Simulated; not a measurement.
Isomers of CH3BClFO, relaxed with PBE0-D4/def2-TZVP; electronic energies, one conformer each and not always the lowest. Functionals use def2-TZVPP; CBS adds triple-zeta CCSD(T) − MP2 to the MP2 limit of def2-TZVPP and def2-QZVPP.

**Question.** Order them by energy at frozen-core CCSD(T)/CBS, lowest first. (An estimate is asked.)
A. `COB(F)Cl`
B. `BC(O)(F)Cl`
C. `BOC(F)Cl`

**Answer.** A (0.0 kcal/mol), C (81.3 kcal/mol), B (118.2 kcal/mol).

**Question.** How do PBE0-D4, MP2/CBS(def2), r2SCAN-D4, ωB97M-V place them (kcal/mol, against `COB(F)Cl`)? (Estimate.)

**Answer.** The program gave:
```
      isomer  PBE0-D4  MP2/CBS(def2)  r2SCAN-D4  ωB97M-V
  `BOC(F)Cl`     80.2           83.5       81.1     80.3
`BC(O)(F)Cl`    115.4          120.1      116.2    116.0
```

Wall times of runs on species here: PBE0-D4/def2-TZVP vibrational analysis (3 runs), 1.9 to 2.7 min each. They ran on 2 threads of Arm Neoverse V1 (where recorded). Some shared hosts; development build.
